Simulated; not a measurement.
Species: Md60+. Configuration: [Kr] 4d5 (the NIST ground configuration).

All-electron calculation, Dirac Kohn-Sham, PBE, spin-unpolarised, spherical densities, finite nucleus; open shells fill j = l - 1/2 first; Fermi nuclear charge, rms radius 5.89 fm (estimated from 0.836 A^(1/3) + 0.57 fm). Program: a radial shooting solver on a logarithmic mesh with Libxc functionals.

Energy parts (eV):
part                       energy
total                  -896337.59
kinetic                1184196.69
electron-nucleus      -2233734.83
Hartree                 164858.97
exchange-correlation    -11658.43

Orbitals (lengths in bohr, moments of r in powers of bohr; <r^-3> diverges for s and p1/2):
| orbital | occ. | eigenvalue (eV) | <r^-3> | <r^2> | <r> |
|---|---|---|---|---|---|
| 1s1/2 | 2 | -149200.0 | - | 0.0001990 | 0.01181 |
| 2s1/2 | 2 | -31668.44 | - | 0.002879 | 0.04863 |
| 2p1/2 | 2 | -30799.04 | - | 0.001932 | 0.03875 |
| 2p3/2 | 4 | -24635.83 | 49940 | 0.003083 | 0.05027 |
| 3s1/2 | 2 | -10662.50 | - | 0.01836 | 0.1261 |
| 3p1/2 | 2 | -10265.91 | - | 0.01627 | 0.1176 |
| 3p3/2 | 4 | -8774.137 | 13340 | 0.02189 | 0.1372 |
| 3d3/2 | 4 | -8167.362 | 2391 | 0.01616 | 0.1176 |
| 3d5/2 | 6 | -7880.544 | 1736 | 0.01761 | 0.1232 |
| 4s1/2 | 2 | -4933.256 | - | 0.07376 | 0.2555 |
| 4p1/2 | 2 | -4752.547 | - | 0.07133 | 0.2502 |
| 4p3/2 | 4 | -4257.860 | 4630 | 0.08866 | 0.2795 |
| 4d3/2 | 4 | -3985.863 | 834.7 | 0.08141 | 0.2663 |
| 4d5/2 | 1 | -3889.850 | 594.2 | 0.08596 | 0.2740 |

The highest occupied level is 4d5/2 at -3889.9 eV. For comparison, the ionisation energy in NIST's Atomic Spectra Database is 3926 eV (theoretical). In exact Kohn-Sham theory the highest level is minus the ionisation energy, but local and semilocal functionals leave it too shallow, through self-interaction and a potential that decays too fast; potentials with the right tail come closer. The electron density at the nucleus is 1.327e+07 e/bohr^3. Summed over all electrons, <r^2> = 1.406 bohr^2, which gives a Langevin (diamagnetic) susceptibility term of -1.11 x 10^-6 cm^3/mol. The density falls to 0.001 e/bohr^3 at r = 0.76 bohr.

Beside tabulated values, note that spin-unpolarised runs miss the spin-polarisation part of the exchange energy of open shells.

The calculation behind this took 0.09 s of wall time on one thread (processor not recorded).
